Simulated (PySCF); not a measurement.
Isomers of C5H8F2SSi, mass 166.008 u with the commonest isotopes. Method used: PBE0/pcSseg-1 in PySCF (dipole) on a GFN2-xTB geometry, gas phase. One conformer each, none proved a minimum here; rigid rotors.

Question: Order these by radius of gyration √(Σ m r²/M), largest first.
A. `[CH3:1][S:2][SiH2:3][C:4]1=[CH:5][C@@H:6]([F:7])[C@@H:8]1[F:9]` with C1–S2–Si3–C4 179°, S2–Si3–C4–C5 -6°
B. `[F:1][CH:2]([F:3])[C@H:4]1[CH2:5][C:6](=[S:7])[CH2:8][SiH2:9]1` with F1–C2–C4–C5 -66°, C2–C4–C5–C6 156°, C4–C5–C6–S7 129°, C5–C6–C8–Si9 37°, C6–C8–Si9–C4 -14°
C. `[F:1][SiH:2]([F:3])[C@@H:4]1[CH2:5][CH2:6][C:7](=[S:8])[CH2:9]1` with F1–Si2–C4–C5 -172°, Si2–C4–C5–C6 -164°, C4–C5–C6–C7 32°, C5–C6–C7–S8 168°, C6–C7–C9–C4 -12°

Answer: A (2.632 Å), C (2.589 Å), B (2.363 Å).

Question: Order these by rotational constant B, smallest first.
A. `[F:1][CH:2]([F:3])[C@H:4]1[CH2:5][C:6](=[S:7])[CH2:8][SiH2:9]1` with F1–C2–C4–C5 -66°, C2–C4–C5–C6 156°, C4–C5–C6–S7 129°, C5–C6–C8–Si9 37°, C6–C8–Si9–C4 -14°
B. `[CH3:1][S:2][SiH2:3][C:4]1=[CH:5][C@@H:6]([F:7])[C@@H:8]1[F:9]` with C1–S2–Si3–C4 179°, S2–Si3–C4–C5 -6°
C. `[F:1][SiH:2]([F:3])[C@@H:4]1[CH2:5][CH2:6][C:7](=[S:8])[CH2:9]1` with F1–Si2–C4–C5 -172°, Si2–C4–C5–C6 -164°, C4–C5–C6–C7 32°, C5–C6–C7–S8 168°, C6–C7–C9–C4 -12°

Answer: B (515.5 MHz), C (528.4 MHz), A (652.2 MHz).

Question: Order these by out-of-plane moment Σ m c² = (Ia + Ib − Ic)/2, largest first.
A. `[F:1][SiH:2]([F:3])[C@@H:4]1[CH2:5][CH2:6][C:7](=[S:8])[CH2:9]1` with F1–Si2–C4–C5 -172°, Si2–C4–C5–C6 -164°, C4–C5–C6–C7 32°, C5–C6–C7–S8 168°, C6–C7–C9–C4 -12°
B. `[CH3:1][S:2][SiH2:3][C:4]1=[CH:5][C@@H:6]([F:7])[C@@H:8]1[F:9]` with C1–S2–Si3–C4 179°, S2–Si3–C4–C5 -6°
C. `[F:1][CH:2]([F:3])[C@H:4]1[CH2:5][C:6](=[S:7])[CH2:8][SiH2:9]1` with F1–C2–C4–C5 -66°, C2–C4–C5–C6 156°, C4–C5–C6–S7 129°, C5–C6–C8–Si9 37°, C6–C8–Si9–C4 -14°

Answer: C (61.70 u·Å²), B (22.79 u·Å²), A (18.36 u·Å²).

```json
{"SMILES": "CS[SiH2]C1=C[C@@H](F)[C@@H]1F", "point group": "C1", "Ia (u·Å²)": "192.45", "Ib (u·Å²)": "980.39", "Ic (u·Å²)": "1127.26", "κ": "-0.94", "μa (D)": "2.10", "μb (D)": "0.60", "μc (D)": "0.10"}
{"SMILES": "F[SiH](F)[C@@H]1CCC(=S)C1", "point group": "C1", "Ia (u·Å²)": "174.66", "Ib (u·Å²)": "956.50", "Ic (u·Å²)": "1094.44", "κ": "-0.95", "μa (D)": "0.26", "μb (D)": "1.60", "μc (D)": "0.75"}
{"SMILES": "FC(F)[C@H]1CC(=S)C[SiH2]1", "point group": "C1", "Ia (u·Å²)": "214.08", "Ib (u·Å²)": "774.84", "Ic (u·Å²)": "865.52", "κ": "-0.92", "μa (D)": "0.89", "μb (D)": "0.18", "μc (D)": "0.12"}
```

Run times: 3 timed runs behind this (PBE0/pcSseg-1 NMR shielding; inputs of 17 atoms) took 47 to 57 s of wall time each, on one thread of Arm Neoverse V2 or Intel Xeon. The hosts were shared, so the times are rough.
